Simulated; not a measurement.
Born–Oppenheimer molecular dynamics of H$_{6}$O$_{2}$Si$_{2}$Te (11 atoms, charge 0, multiplicity 1). It starts at the highest image of a converged band. Of that band: Neighbouring images differ by up to 1.6 eV, so the band resolves the path poorly. A vibrational analysis at the climbing image gives one clearly imaginary mode, 1300i cm⁻¹: a first-order saddle point.

All numbers below come from RKS LDA/def2-SVP.

```yaml
ensemble: NVE (velocity Verlet)
time_step: 0.5 fs
steps_asked: 200
starting_velocities_drawn_for: 300 K
seed: 9036
```

Frames 1 fs apart, positions in Å.

Velocities at 70.0 fs (Å/ps):

```
O -0.44 4.57 -16.18
Si 3.71 0.86 3.91
O -3.03 -1.89 8.27
Si -1.70 4.07 1.23
Te -0.07 -1.48 0.10
H 42.14 27.57 -8.75
H -36.21 -26.62 7.19
H 2.40 20.38 1.74
H -5.12 4.20 -26.94
H -10.78 -5.83 -14.16
H 15.72 -11.83 10.23
```

```xyz
11
Properties=species:S:1:pos:R:3 time_fs=70.0 energy_less_start_eV=-0.394 T=637
O -0.722 1.542 0.370
Si -0.089 0.576 -1.552
O -1.327 -0.554 -1.258
Si 1.408 -0.422 0.107
Te 0.299 -0.790 2.385
H -0.518 0.916 1.203
H -1.595 1.158 0.195
H -1.982 -0.397 -1.961
H 2.638 0.353 0.638
H 2.114 -1.730 -0.201
H -0.347 -2.278 1.942
11
Properties=species:S:1:pos:R:3 time_fs=71.0 energy_less_start_eV=-0.418 T=658
O -0.722 1.547 0.353
Si -0.085 0.577 -1.548
O -1.330 -0.556 -1.249
Si 1.407 -0.418 0.108
Te 0.298 -0.792 2.385
H -0.476 0.947 1.190
H -1.633 1.132 0.201
H -1.981 -0.378 -1.959
H 2.630 0.357 0.610
H 2.102 -1.736 -0.215
H -0.332 -2.289 1.951
11
Properties=species:S:1:pos:R:3 time_fs=72.0 energy_less_start_eV=-0.389 T=635
O -0.723 1.551 0.337
Si -0.081 0.578 -1.544
O -1.333 -0.558 -1.241
Si 1.405 -0.414 0.110
Te 0.298 -0.793 2.385
H -0.436 0.984 1.168
H -1.665 1.111 0.207
H -1.981 -0.361 -1.957
H 2.620 0.364 0.580
H 2.088 -1.742 -0.230
H -0.319 -2.298 1.960
11
Properties=species:S:1:pos:R:3 time_fs=73.0 energy_less_start_eV=-0.375 T=623
O -0.725 1.554 0.321
Si -0.077 0.579 -1.538
O -1.337 -0.559 -1.234
Si 1.404 -0.410 0.111
Te 0.298 -0.795 2.385
H -0.398 1.024 1.139
H -1.679 1.098 0.216
H -1.982 -0.348 -1.952
H 2.608 0.373 0.549
H 2.072 -1.747 -0.244
H -0.307 -2.305 1.967
11
Properties=species:S:1:pos:R:3 time_fs=74.0 energy_less_start_eV=-0.407 T=650
O -0.729 1.556 0.305
Si -0.073 0.580 -1.533
O -1.340 -0.560 -1.226
Si 1.403 -0.407 0.112
Te 0.298 -0.796 2.385
H -0.364 1.067 1.105
H -1.671 1.096 0.226
H -1.982 -0.340 -1.943
H 2.596 0.385 0.518
H 2.054 -1.750 -0.258
H -0.297 -2.311 1.972
11
Properties=species:S:1:pos:R:3 time_fs=75.0 energy_less_start_eV=-0.458 T=693
O -0.734 1.558 0.287
Si -0.069 0.581 -1.527
O -1.344 -0.561 -1.219
Si 1.403 -0.404 0.112
Te 0.298 -0.798 2.385
H -0.331 1.109 1.072
H -1.644 1.101 0.238
H -1.982 -0.336 -1.932
H 2.587 0.402 0.489
H 2.034 -1.751 -0.271
H -0.288 -2.316 1.976
11
Properties=species:S:1:pos:R:3 time_fs=76.0 energy_less_start_eV=-0.470 T=702
O -0.740 1.560 0.270
Si -0.065 0.582 -1.521
O -1.348 -0.561 -1.213
Si 1.402 -0.401 0.113
Te 0.298 -0.800 2.386
H -0.299 1.147 1.044
H -1.606 1.111 0.251
H -1.983 -0.335 -1.919
H 2.581 0.423 0.462
H 2.013 -1.749 -0.283
H -0.281 -2.318 1.977
11
Properties=species:S:1:pos:R:3 time_fs=77.0 energy_less_start_eV=-0.418 T=659
O -0.746 1.562 0.251
Si -0.061 0.583 -1.514
O -1.351 -0.561 -1.206
Si 1.402 -0.399 0.113
Te 0.299 -0.801 2.386
H -0.267 1.182 1.023
H -1.573 1.116 0.265
H -1.987 -0.338 -1.906
H 2.579 0.449 0.436
H 1.990 -1.746 -0.295
H -0.275 -2.320 1.977
11
Properties=species:S:1:pos:R:3 time_fs=78.0 energy_less_start_eV=-0.396 T=641
O -0.750 1.566 0.232
Si -0.057 0.584 -1.508
O -1.355 -0.561 -1.200
Si 1.401 -0.398 0.114
Te 0.299 -0.803 2.386
H -0.235 1.213 1.007
H -1.560 1.110 0.279
H -1.994 -0.343 -1.896
H 2.580 0.477 0.413
H 1.967 -1.741 -0.305
H -0.270 -2.321 1.974
11
Properties=species:S:1:pos:R:3 time_fs=79.0 energy_less_start_eV=-0.450 T=686
O -0.753 1.571 0.212
Si -0.053 0.585 -1.500
O -1.357 -0.560 -1.193
Si 1.401 -0.396 0.114
Te 0.299 -0.804 2.386
H -0.207 1.244 0.993
H -1.573 1.088 0.295
H -2.006 -0.350 -1.887
H 2.583 0.508 0.392
H 1.945 -1.735 -0.316
H -0.267 -2.321 1.970
11
Properties=species:S:1:pos:R:3 time_fs=80.0 energy_less_start_eV=-0.467 T=700
O -0.756 1.576 0.193
Si -0.050 0.586 -1.493
O -1.360 -0.558 -1.187
Si 1.401 -0.395 0.114
Te 0.299 -0.806 2.387
H -0.184 1.274 0.978
H -1.598 1.055 0.313
H -2.021 -0.360 -1.881
H 2.585 0.538 0.372
H 1.924 -1.731 -0.325
H -0.265 -2.320 1.962
11
Properties=species:S:1:pos:R:3 time_fs=81.0 energy_less_start_eV=-0.409 T=651
O -0.758 1.582 0.173
Si -0.046 0.586 -1.486
O -1.362 -0.557 -1.181
Si 1.400 -0.393 0.114
Te 0.299 -0.807 2.387
H -0.169 1.306 0.959
H -1.620 1.022 0.329
H -2.036 -0.373 -1.874
H 2.587 0.566 0.354
H 1.906 -1.727 -0.334
H -0.265 -2.319 1.952
```

Of the whole run (100 fs, mean temperature of the second half 573 K): The conserved energy stayed within 0.2 meV per atom of its start (net change -0.037 meV per atom), so the integration is sound. The system heated up, since it started high on the potential surface and ran downhill. A run of 0.1 ps of so small a system gives no equilibrium averages. The orbitals stay closed-shell, which can raise the energy where a bond breaks towards radicals; this wasn't checked here.

The run took 5.4 min on 2 threads of Arm Neoverse V1, on a shared host, peak memory 0.16 GiB.
